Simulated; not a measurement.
PBE against PBE0 for [Al(Me)F]+ (SMILES [CH3][Al+][F]). Each level is taken at its own relaxed geometries (where no basis is named, def2-TZVP; DFT functionals carry a dispersion term only where D3 is named).

The structure compared is the lowest at PBE0 among those that both levels reach and that pass the checks made (modes over 15 cm⁻¹, clear bonding, no singlet with degenerate open orbitals and, where defined, T1 under 0.022 for singlets or 0.03 for open shells and <S²> within 0.1 of the pure value). Its geometry at PBE0:

```xyz
6

Al    -0.0051    -0.9653     0.6762
C      0.0031     0.5929    -0.4153
H     -0.7274     1.3048    -0.0217
H     -0.2622     0.3104    -1.4376
H      1.0036     1.0335    -0.3959
F     -0.0120    -2.2763     1.5943
```
Charge +1, spin multiplicity 1.

| quantity | PBE | r2SCAN | B3LYP (VWN5) | PBE0 |
|---|---|---|---|---|
| triplet above singlet (kcal/mol) | … | 65.0 | - | 69.7 |
| mean C–Al bond of the singlet (Å) | … | 1.900 | 1.914 | 1.902 |
| mean C–H bond of the singlet (Å) | … | 1.093 | 1.092 | 1.093 |
| mean F–Al bond of the singlet (Å) | … | 1.604 | 1.606 | 1.601 |
| highest mode of the singlet (cm⁻¹) | … | 3134 | 3126 | 3152 |
| harmonic zero-point energy of the singlet (kcal/mol) | … | 23.84 | 23.88 | 23.97 |

Estimate the withheld PBE values from the levels shown.


- triplet above singlet (kcal/mol), PBE: 70.2
- mean C–Al bond of the singlet (Å), PBE: 1.916
- mean C–H bond of the singlet (Å), PBE: 1.100
- mean F–Al bond of the singlet (Å), PBE: 1.620
- highest mode of the singlet (cm⁻¹), PBE: 3075
- harmonic zero-point energy of the singlet (kcal/mol), PBE: 23.28

PBE − PBE0: triplet above singlet (kcal/mol) +0.5; mean C–Al bond of the singlet (Å) +0.014; mean C–H bond of the singlet (Å) +0.007; mean F–Al bond of the singlet (Å) +0.019; highest mode of the singlet (cm⁻¹) -77; harmonic zero-point energy of the singlet (kcal/mol) -0.69.

A dash: that level gave no like point that passes the checks.

Energy differences are electronic, without zero-point terms. Open shells are unrestricted. Singlets are unrestricted at PBE, r2SCAN, PBE0, B3LYP (VWN5). Only some starts were tried; other isomers or loose complexes may lie lower. Modes are matched by rank, not by symmetry. The multiplicity alone is fixed; the levels may sit in different spatial states. 

PBE0 is itself an approximate functional, so these are differences between two approximations. Differences are taken before rounding.
Like structures have the same bonds, angles within 12° and torsions within 30°; open shells and d-metal species must also agree within 0.045 Å and 12 % in the top mode, and such a diatomic may not be both longer by over 0.015 Å and stiffer by over 3 % at one level, to screen out the grossest mismatches of electronic state.
Bonds are judged by distance (1.2 times the sum of covalent radii, 1.32 for bridging hydrogen, 1.5 where pieces are held stiffly; atoms across a flat four-ring of two O, N, S or halogen bridges, and doubly bridged s-block atoms, are not joined).
